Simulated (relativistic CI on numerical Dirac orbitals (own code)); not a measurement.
# Level scheme of Fm⁵¹⁺

Calculated at this level of theory: Dirac-Coulomb-Breit CI, KLI orbitals optimised for each configuration, a model potential for QED, unscaled Slater integrals (own radial code, finite nucleus).

Configurations in the expansion (outside the closed core [Ar] 3d10): 4s2 4p6 4d10 4f3, 4s2 4p6 4d9 4f4, 4s2 4p6 4d10 4f2 5s, 4s2 4p5 4d10 4f4, 4s2 4p6 4d10 4f2 5p, 4s2 4p6 4d10 4f 5s2, 4s2 4p4 4d10 4f5, 4s 4p6 4d10 4f4, 4s2 4p6 4d9 4f3 5s, 4s2 4p6 4d10 4f 5s 5p, 4s2 4p6 4d10 4f2 5d, 4s2 4p6 4d9 4f2 5s2, 4s2 4p6 4d10 4f 5p2, 4s2 4p6 4d10 4f 5s 5d, 4s2 4p6 4d10 4f2 5f, 4s2 4p6 4d9 4f3 5p, 4p6 4d10 4f5, 4s2 4p6 4d10 4f 5p 5d, 4s2 4p6 4d10 4f2 5g, 4s2 4p6 4d10 4f2 6s, 4s2 4p5 4d10 4f3 5s, 4s2 4p6 4d10 4f 5d2, 4s2 4p5 4d10 4f2 5s2, 4s2 4p6 4d10 4f2 6p, 4s2 4p6 4d10 4f2 6d, 4s2 4p6 4d10 4f2 6g, 4s 4p6 4d10 4f2 5s2, 4s2 4p6 4d10 4f2 7s, 4p6 4d10 4f4 5s. Levels of other configurations are missing.

The lowest level is 4s2 4p6 4d10 4f3 4I°_9/2, with 59 % of that term; Hund's rules for 4s2 4p6 4d10 4f3 give 4I° with J = 9/2, in agreement.

| No. | Configuration | Term | J | E (cm⁻¹) | % | Lifetime (s) |
| --- | --- | --- | --- | --- | --- | --- |
| 1 | 4s2 4p6 4d10 4f3 | 4I° | 9/2 | 0 | 59 |  |
| 2 | 4s2 4p6 4d10 4f3 | 2D° | 3/2 | 70911 | 43 |  |
| 3 | 4s2 4p6 4d10 4f3 | 4G° | 5/2 | 115740 | 42 | 1.51e-02 |
| 4 | 4s2 4p6 4d10 4f3 | 4I° | 11/2 | 173127 | 87 | 6.55e-06 |
| 5 | 4s2 4p6 4d10 4f3 | 2G° | 9/2 | 209849 | 35 | 1.05e-05 |
| 6 | 4s2 4p6 4d10 4f3 | 2K° | 13/2 | 233397 | 54 | 3.02e-04 |
| 7 | 4s2 4p6 4d10 4f3 | 4F° | 5/2 | 236911 | 64 | 1.23e-05 |
| 8 | 4s2 4p6 4d10 4f3 | 4S° | 3/2 | 239699 | 37 | 1.31e-05 |
| 9 | 4s2 4p6 4d10 4f3 | 2G° | 7/2 | 239994 | 54 | 4.12e-05 |
| 10 | 4s2 4p6 4d10 4f3 | 2L° | 15/2 | 266344 | 45 | 3.32e-03 |
| 11 | 4s2 4p6 4d10 4f3 | 4G° | 7/2 | 272118 | 60 | 1.01e-05 |
| 12 | 4s2 4p6 4d10 4f3 | 4D° | 1/2 | 293858 | 63 | 1.35e-05 |
| 13 | 4s2 4p6 4d10 4f3 | 4D° | 5/2 | 294221 | 38 | 1.02e-05 |
| 14 | 4s2 4p6 4d10 4f3 | 4D° | 3/2 | 295017 | 43 | 2.80e-05 |
| 15 | 4s2 4p6 4d10 4f3 | 2I° | 11/2 | 295820 | 43 | 1.44e-04 |
| 16 | 4s2 4p6 4d10 4f3 | 2H° | 9/2 | 319868 | 37 | 1.67e-04 |
| 17 | 4s2 4p6 4d10 4f3 | 4I° | 13/2 | 375974 | 65 | 4.06e-06 |
| 18 | 4s2 4p6 4d10 4f3 | 2H° | 9/2 | 411926 | 41 | 4.79e-06 |
| 19 | 4s2 4p6 4d10 4f3 | 4F° | 7/2 | 416118 | 34 | 8.80e-06 |
| 20 | 4s2 4p6 4d10 4f3 | 4I° | 15/2 | 419975 | 50 | 8.98e-06 |
| 21 | 4s2 4p6 4d10 4f3 | 2H° | 11/2 | 422627 | 68 | 8.43e-06 |
| 22 | 4s2 4p6 4d10 4f3 | 2G° | 7/2 | 430453 | 31 | 9.56e-06 |
| 23 | 4s2 4p6 4d10 4f3 | 4S° | 3/2 | 435045 | 39 | 5.24e-06 |
| 24 | 4s2 4p6 4d10 4f3 | 2D° | 5/2 | 455683 | 68 | 8.16e-06 |
| 25 | 4s2 4p6 4d10 4f3 | 4G° | 9/2 | 459210 | 44 | 5.78e-06 |
| 26 | 4s2 4p6 4d10 4f3 | 2I° | 11/2 | 473833 | 37 | 9.87e-06 |
| 27 | 4s2 4p6 4d10 4f3 | 2P° | 1/2 | 474552 | 63 | 8.54e-06 |
| 28 | 4s2 4p6 4d10 4f3 | 2I° | 13/2 | 480217 | 86 | 1.44e-05 |
| 29 | 4s2 4p6 4d10 4f3 | 2L° | 17/2 | 488217 | 100 | 1.57e-05 |
| 30 | 4s2 4p6 4d10 4f3 | 2D° | 3/2 | 495089 | 46 | 4.48e-06 |
| 31 | 4s2 4p6 4d10 4f3 | 2F° | 5/2 | 508035 | 48 | 3.57e-06 |
| 32 | 4s2 4p6 4d10 4f3 | 2F° | 7/2 | 533835 | 37 | 7.84e-06 |
| 33 | 4s2 4p6 4d10 4f3 | 2G° | 9/2 | 549800 | 76 | 1.09e-05 |
| 34 | 4s2 4p6 4d10 4f3 | 2F° | 7/2 | 573081 | 51 | 1.04e-05 |
| 35 | 4s2 4p6 4d10 4f3 | 2K° | 15/2 | 594213 | 51 | 3.96e-06 |
| 36 | 4s2 4p6 4d10 4f3 | 2G° | 9/2 | 626512 | 50 | 3.89e-06 |
| 37 | 4s2 4p6 4d10 4f3 | 2F° | 5/2 | 643259 | 44 | 5.49e-06 |
| 38 | 4s2 4p6 4d10 4f3 | 2H° | 11/2 | 650926 | 52 | 3.75e-06 |
| 39 | 4s2 4p6 4d10 4f3 | 2D° | 3/2 | 653561 | 44 | 3.63e-06 |
| 40 | 4s2 4p6 4d10 4f3 | 2F° | 5/2 | 750157 | 69 | 3.86e-06 |
| 41 | 4s2 4p6 4d10 4f3 | 2F° | 7/2 | 776434 | 64 | 2.58e-06 |
| 42 | 4d9 4f4(3H) | 4H | 9/2 | 2728739 | 22 | 2.65e-10 |
| 43 | 4d9 4f4(3H) | 4H | 7/2 | 2745832 | 21 | 3.94e-10 |
| 44 | 4d9 4f4(3H) | 4I | 11/2 | 2768729 | 20 | 6.02e-10 |
| 45 | 4d9 4f4(5I) | 6H | 5/2 | 2771715 | 23 | 3.13e-10 |

Energies count from the lowest computed level; ° marks odd parity; lifetimes are radiative, by E1, M1, E2, M2 decay to levels of this space only; some are left blank where a channel outside the calculation adds to the decay or the decay crosses a small, uncertain gap. Percentages are summed over parent terms; the parents shown are those of the largest component, closed shells are left out there.

The mean weight of the leading LS term, summed over parents, in these 45 levels is 50 %, and that of the leading jj configuration (from the same eigenvectors) 92 %, so jj coupling describes them better and the LS labels are nominal.

At this charge energies of transitions that change n are usually good to better than 1 %, and those within a shell (Δn = 0) to a few per cent.

LS names give the leading component of a level, which can be under half, so a name can repeat, a term be missing and a line seem to break the LS rules.

Time and hardware: the calculation behind this needed 16 s (wall time) on one thread (processor not recorded).
